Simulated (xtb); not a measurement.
Cl$_{2}$F$_{4}$Ga$_{2}$, singlet, from a rough starting geometry (GFN-xTB shapes and energies of metal compounds can be far from the true ones); GFN2-xTB in xtb 6.7.1.

Input for xtb:
```
$ xtb mol.xyz --gfn 2 --opt vtight --json

# file mol.xyz
8

Ga     1.41724029    -0.00486290    -0.00565386
Ga    -1.47034694    -0.00506823     0.00022452
Cl    -0.01389191     1.64014158    -0.01506838
F      2.46856624     0.01336689     1.45028128
F      2.45348873     0.04956078    -1.44725341
Cl     0.04007644    -1.62423778    -0.03495578
F     -2.42079414     0.05757990     1.50725807
F     -2.46549084     0.05316249    -1.46064424
```

Question: Write the output that xtb gives for this input, abridged.

Answer: 
```
   ID    Z sym.   atoms
    1   31 Ga     1, 2
    2   17 Cl     3, 6
    3    9 F      4, 5, 7, 8

           -------------------------------------------------
          |                Calculation Setup                |
           -------------------------------------------------

           -------------------------------------------------
          |                 G F N 2 - x T B                 |
           -------------------------------------------------

          ...................................................
          :                      SETUP                      :
          :.................................................:
          :  # basis functions                  56          :
          :  # atomic orbitals                  52          :
          :  # shells                           20          :
          :  # electrons                        48          :
          :  max. iterations                   250          :
          :  Hamiltonian                  GFN2-xTB          :
          :  restarted?                      false          :
          :  GBSA solvation                  false          :
          :  PC potential                    false          :
          :  electronic temp.          300.0000000     K    :
          :  accuracy                    1.0000000          :
          :  -> integral cutoff          0.2500000E+02      :
          :  -> integral neglect         0.1000000E-07      :
          :  -> SCF convergence          0.1000000E-05 Eh   :
          :  -> wf. convergence          0.1000000E-03 e    :
          :  Broyden damping             0.4000000          :
          :  net charge                          0          :
          :  unpaired electrons                  0          :
          ...................................................

 iter      E             dE          RMSdq      gap      omega  full diag
   1    -30.7151627 -0.307152E+02  0.145E+01    6.82       0.0  T
   2    -30.8345410 -0.119378E+00  0.132E+01    5.71       1.0  T
   3    -30.8361226 -0.158154E-02  0.504E+00    5.81       1.0  T
   4    -30.8373134 -0.119077E-02  0.702E-01    5.62       1.0  T
   5    -30.8373319 -0.185159E-04  0.616E-01    5.76       1.0  T
   6    -30.8375713 -0.239397E-03  0.126E-01    5.72       1.0  T
   7    -30.8375827 -0.114571E-04  0.741E-02    5.72       1.0  T
   8    -30.8375883 -0.560735E-05  0.454E-02    5.72       1.0  T
   9    -30.8375930 -0.469850E-05  0.377E-02    5.72       1.0  T
  10    -30.8375933 -0.251424E-06  0.160E-02    5.73       2.2  T
  11    -30.8375933 -0.440444E-07  0.364E-03    5.73       9.7  T
  12    -30.8375933 -0.423536E-08  0.265E-03    5.73      13.3  T
  13    -30.8375933 -0.505711E-08  0.730E-04    5.73      48.5  T
  14    -30.8375933 -0.169045E-08  0.353E-04    5.73     100.3  T

   *** convergence criteria satisfied after 14 iterations ***

         :::::::::::::::::::::::::::::::::::::::::::::::::::::
         ::                     SUMMARY                     ::
         :::::::::::::::::::::::::::::::::::::::::::::::::::::
         :: total energy             -30.819545359945 Eh    ::
         :: gradient norm              0.043910102550 Eh/a0 ::
         :: HOMO-LUMO gap              5.725438930290 eV    ::
         ::.................................................::
         :: SCC energy               -30.837585589433 Eh    ::
         :: -> isotropic ES            0.112312450229 Eh    ::
         :: -> anisotropic ES          0.007994216078 Eh    ::
         :: -> anisotropic XC         -0.000173870791 Eh    ::
         :: -> dispersion             -0.008340943868 Eh    ::
         :: repulsion energy           0.018040229488 Eh    ::
         :: add. restraining           0.000000000000 Eh    ::
         :: total charge               0.000000000000 e     ::
         :::::::::::::::::::::::::::::::::::::::::::::::::::::

      -----------------------------------------------------------
[...]
 * total energy  :   -30.8195454 Eh     change       -0.3895195E-10 Eh
 * total energy  :   -30.8226462 Eh     change       -0.3100827E-02 Eh
 * total energy  :   -30.8234610 Eh     change       -0.8148347E-03 Eh
 * total energy  :   -30.8236971 Eh     change       -0.2360360E-03 Eh
 * total energy  :   -30.8237728 Eh     change       -0.7572505E-04 Eh
 * total energy  :   -30.8237895 Eh     change       -0.1675609E-04 Eh
 * total energy  :   -30.8237924 Eh     change       -0.2823878E-05 Eh
 * total energy  :   -30.8237927 Eh     change       -0.3526076E-06 Eh
 * total energy  :   -30.8237929 Eh     change       -0.2128275E-06 Eh
 * total energy  :   -30.8237930 Eh     change       -0.2661759E-07 Eh
   *** GEOMETRY OPTIMIZATION CONVERGED AFTER 10 ITERATIONS ***
         :: total energy             -30.823792955226 Eh    ::
[...]
        20        2.0000           -0.5334952             -14.5171
        21        2.0000           -0.5312207             -14.4552
        22        2.0000           -0.5310935             -14.4518
        23        2.0000           -0.5309268             -14.4473
        24        2.0000           -0.5308581             -14.4454 (HOMO)
        25                         -0.3077408              -8.3741 (LUMO)
        26                         -0.2982147              -8.1148
        27                         -0.1287682              -3.5040
        28                         -0.1148206              -3.1244
        29                         -0.1127064              -3.0669
        30                         -0.1122345              -3.0541
        31                         -0.0984762              -2.6797
        32                         -0.0945196              -2.5720
        33                         -0.0920060              -2.5036
        34                         -0.0918574              -2.4996
        35                         -0.0856387              -2.3303
       ...                                ...                  ...
        52                          1.3948824              37.9567
      -------------------------------------------------------------
                  HL-Gap            0.2231173 Eh            6.0713 eV
             Fermi-level           -0.4192995 Eh          -11.4097 eV

     #   Z          covCN         q      C6AA      α(0)
     1  31 Ga       3.457     0.212   213.357    32.756
     2  31 Ga       3.457     0.212   213.357    32.757
     3  17 Cl       1.569     0.166    94.371    14.862
     4   9 F        0.693    -0.189    11.137     3.940
     5   9 F        0.693    -0.189    11.137     3.940
     6  17 Cl       1.569     0.166    94.371    14.862
     7   9 F        0.693    -0.189    11.137     3.940
     8   9 F        0.693    -0.189    11.137     3.940

 Mol. C6AA /au·bohr⁶  :       3653.449157
 Mol. C8AA /au·bohr⁸  :     231093.176451
 Mol. α(0) /au        :        110.998517

Wiberg/Mayer (AO) data.
largest (>0.10) Wiberg bond orders for each atom

 ---------------------------------------------------------------------------
     #   Z sym  total        # sym  WBO       # sym  WBO       # sym  WBO
 ---------------------------------------------------------------------------
     1  31 Ga   3.851 --     4 F    1.163     5 F    1.163     6 Cl   0.726
                             3 Cl   0.726
     2  31 Ga   3.851 --     7 F    1.163     8 F    1.163     3 Cl   0.726
                             6 Cl   0.726
     3  17 Cl   1.873 --     2 Ga   0.726     1 Ga   0.726     6 Cl   0.163
     4   9 F    1.370 --     1 Ga   1.163
     5   9 F    1.370 --     1 Ga   1.163
     6  17 Cl   1.873 --     1 Ga   0.726     2 Ga   0.726     3 Cl   0.163
     7   9 F    1.370 --     2 Ga   1.163
     8   9 F    1.370 --     2 Ga   1.163
 ---------------------------------------------------------------------------

Topologies differ in total number of bonds
Writing topology from bond orders to xtbtopo.mol

molecular dipole:
                 x           y           z       tot (Debye)
 q only:        0.000       0.000      -0.002
   full:        0.001       0.000      -0.002       0.005
molecular quadrupole (traceless):
                xx          xy          yy          xz          yz          zz
 q only:      -11.720       0.023      12.601       0.069       0.074      -0.881
  q+dip:      -21.917       0.040      20.113       0.151       0.101       1.804
   full:      -17.558       0.036      20.667       0.092       0.131      -3.109

optimized geometry written to: xtbopt.xyz

           -------------------------------------------------
          | TOTAL ENERGY              -30.823792955226 Eh   |
          | GRADIENT NORM               0.000026792864 Eh/α |
          | HOMO-LUMO GAP               6.071331232832 eV   |
           -------------------------------------------------
```
